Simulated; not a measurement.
**A basis-limit estimate, worked out**

An elementary step of C2H10AlN, singlet (C₂H₇N (CNC) + AlH₃ → C₂H₈AlN ([CH3][N]([CH3])[AlH2]) + H₂; bonds formed: H2–H5; dative contacts that become bonds: Al1–N6; bonds broken: Al1–H2, H5–N6). “Start” is the structure reached by relaxing down from the saddle towards the reactants; PBE0-D4/def2-TZVP structures. The saddle:

| atom | x (Å) | y (Å) | z (Å) |
| --- | --- | --- | --- |
| Al1 | -0.2760 | -1.7014 | 0.3225 |
| H2 | -1.9854 | -1.0638 | 0.0998 |
| H3 | -0.0040 | -2.6637 | -0.9074 |
| H4 | -0.1577 | -2.1153 | 1.8480 |
| H5 | -1.3588 | -0.3302 | -0.0168 |
| N6 | 0.0223 | 0.1357 | -0.0286 |
| C7 | 0.3182 | 1.0618 | 1.0412 |
| C8 | 0.4718 | 0.5915 | -1.3246 |
| H9 | 1.3989 | 1.1695 | 1.2045 |
| H10 | -0.0851 | 2.0592 | 0.8265 |
| H11 | -0.1232 | 0.7135 | 1.9779 |
| H12 | 0.1481 | -0.1029 | -2.1044 |
| H13 | 1.5675 | 0.6632 | -1.3777 |
| H14 | 0.0633 | 1.5829 | -1.5611 |

Computed with an electronic-structure code (basis: def2-TZVPP and def2-QZVPP); correlated methods freeze the cores.

Energies in eV:

| quantity | saddle | start |
| --- | --- | --- |
| Hartree–Fock, triple zeta (X = 3) | -10283.48430 | -10285.48828 |
| Hartree–Fock, quadruple zeta (X = 4) | -10283.88242 | -10285.87497 |
| MP2 correlation, X = 3 | -19.03749 | -18.50748 |
| MP2 correlation, X = 4 | -20.24751 | -19.70867 |
| CCSD(T) correlation, X = 3 | -21.17237 | -20.73804 |

(1) Work out the barrier at the basis limit: extrapolate Hartree–Fock as E(X) = E∞ + A exp(−7.88 √X) and the MP2 correlation as E(X) = E∞ + B X^−2.97 (the exponents that Neese and Valeev fitted for def2-TZVPP and QZVPP), then add CCSD(T) − MP2 in triple zeta.

No T1 diagnostic of these runs exceeds 0.013.

## Answers

(1) Each step is linear, so take the differences first (saddle − start): Hartree–Fock 2.00398 (X = 3) and 1.99255 (X = 4); MP2 correlation -0.53001 and -0.53884; CCSD(T) correlation -0.43433.
Two points give E∞ = E(4) + w [E(4) − E(3)], with w = 1/(exp(7.88 (2 − √3)) − 1) = 0.1377 for Hartree–Fock and w = 1/((4/3)^2.97 − 1) = 0.7407 for the correlation.
Hartree–Fock: 1.99255 + 0.1377 × (-0.01143) = 1.9910 eV.
MP2 correlation: -0.53884 + 0.7407 × (-0.00883) = -0.5454 eV.
CCSD(T) − MP2: -0.43433 − (-0.53001) = 0.0957 eV.
Sum: 1.9910 + (-0.5454) + 0.0957 = 1.5413 eV, or 35.54 kcal/mol. Plain CCSD(T) in triple zeta gives 1.5696 eV, so the larger basis shifts the result by -0.0283 eV.

The step is the kind of exchange with an N–H group that builds nitride films in atomic layer and chemical vapour deposition.

Labels in which every atom is bracketed show which atoms are joined, not bond orders.

For scale, one of the runs: CCSD(T)/def2-TZVPP, 275 basis functions, launched by `dft run in.yaml --threads 4 --pin off --events-out ev --progress --plain --max-ram 9574MiB`. Hardware: 4 CPU threads of an Intel Xeon Platinum 8488C, shared host. Wall time 86 s; peak host memory 7.4 GiB.
